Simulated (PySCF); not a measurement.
A species of formula C3H12Si4 has this rotational fingerprint, computed with PBE0/pcSseg-1 in PySCF (dipole) on a GFN2-xTB geometry, gas phase:

```
Rotational constants : A = 2218, B = 425.8, C = 411.7 MHz
Dipole components    : |μa| = 0.57 D, |μb| = 0.04 D, |μc| = 0.54 D
Inertial defect      : -187.35 u·Å²
κ                    : -0.98
```

**Question.** Which candidate fits, each taken in the one conformer that was computed?
A. `[SiH3:1][Si@H:2]1[CH2:3][CH:4]=[CH:5][SiH2:6][SiH2:7]1` with Si1–Si2–C3–C4 61°, Si2–C3–C4–C5 73°, C4–C5–Si6–Si7 -46°, C5–Si6–Si7–Si2 28°
B. `[SiH3:1][SiH:2]([SiH3:3])[SiH2:4][CH:5]1[CH:6]=[CH:7]1` with Si1–Si2–Si4–C5 -48°, Si2–Si4–C5–C6 30°
C. `[CH:1]#[C:2][SiH2:3][Si:4]([CH3:5])([SiH3:6])[SiH3:7]` with C2–Si3–Si4–C5 60°
D. `[CH3:1]/[CH:2]=[CH:3]\[SiH:4]1[SiH2:5][SiH2:6][SiH2:7]1` with C2–C3–Si4–Si5 -53°
E. `[CH:1]#[C:2][SiH2:3][SiH2:4][SiH2:5][SiH2:6][CH3:7]` with C2–Si3–Si4–Si5 -86°, Si3–Si4–Si5–Si6 155°, Si4–Si5–Si6–C7 26°
F. `[CH:1]#[C:2][SiH2:3][Si@H:4]([SiH3:5])[SiH2:6][CH3:7]` with C2–Si3–Si4–Si5 -174°, Si3–Si4–Si6–C7 -58°

**Answer.** E. It is C#C[SiH2][SiH2][SiH2][SiH2]C, a near-prolate asymmetric top, point group C1. The candidates at the same level (rigid rotor, commonest isotopes):

```json
{"SMILES": "[SiH3][SiH]([SiH3])[SiH2]C1C=C1", "A (MHz)": "1628", "B (MHz)": "751.9", "C (MHz)": "562.8", "μa (D)": "1.14", "μb (D)": "0.47", "μc (D)": "0.51", "Δ (u·Å²)": "-84.61", "point group": "C1", "rotor": "asymmetric top"}
{"SMILES": "C/C=C\\[SiH]1[SiH2][SiH2][SiH2]1", "A (MHz)": "1546", "B (MHz)": "854.6", "C (MHz)": "795.2", "μa (D)": "1.12", "μb (D)": "0.01", "μc (D)": "0.66", "Δ (u·Å²)": "-282.80", "point group": "near Cs", "rotor": "asymmetric top"}
{"SMILES": "C#C[SiH2][SiH2][SiH2][SiH2]C", "A (MHz)": "2218", "B (MHz)": "425.8", "C (MHz)": "411.7", "μa (D)": "0.57", "μb (D)": "0.04", "μc (D)": "0.54", "Δ (u·Å²)": "-187.35", "point group": "C1", "rotor": "near-prolate asymmetric top"}
{"SMILES": "[SiH3][Si@H]1CC=C[SiH2][SiH2]1", "A (MHz)": "1786", "B (MHz)": "836.1", "C (MHz)": "690.5", "μa (D)": "0.26", "μb (D)": "0.47", "μc (D)": "0.35", "Δ (u·Å²)": "-155.50", "point group": "C1", "rotor": "asymmetric top"}
{"SMILES": "C#C[SiH2][Si@H]([SiH3])[SiH2]C", "A (MHz)": "1259", "B (MHz)": "792.8", "C (MHz)": "516.3", "μa (D)": "0.63", "μb (D)": "0.63", "μc (D)": "0.38", "Δ (u·Å²)": "-60.02", "point group": "C1", "rotor": "asymmetric top"}
{"SMILES": "C#C[SiH2][Si](C)([SiH3])[SiH3]", "A (MHz)": "1393", "B (MHz)": "727.2", "C (MHz)": "595.9", "μa (D)": "0.11", "μb (D)": "0.26", "μc (D)": "0.97", "Δ (u·Å²)": "-209.65", "point group": "C1", "rotor": "asymmetric top"}
```

`[SiH3][SiH]([SiH3])[SiH2]C1C=C1` has B 77 % too high; `C#C[SiH2][Si@H]([SiH3])[SiH2]C` has B 86 % too high; `[SiH3][Si@H]1CC=C[SiH2][SiH2]1` has B 96 % too high; `C#C[SiH2][Si](C)([SiH3])[SiH3]` has B 71 % too high; `C/C=C\[SiH]1[SiH2][SiH2][SiH2]1` has B 101 % too high. No structure here is proved a minimum.

Time and hardware: 6 timed runs behind this (PBE0/pcSseg-1 NMR shielding; inputs of 19 atoms) took 44 to 60 s of wall time each (median 55 s), on one thread of Arm Neoverse V1. The hosts were shared with other jobs.
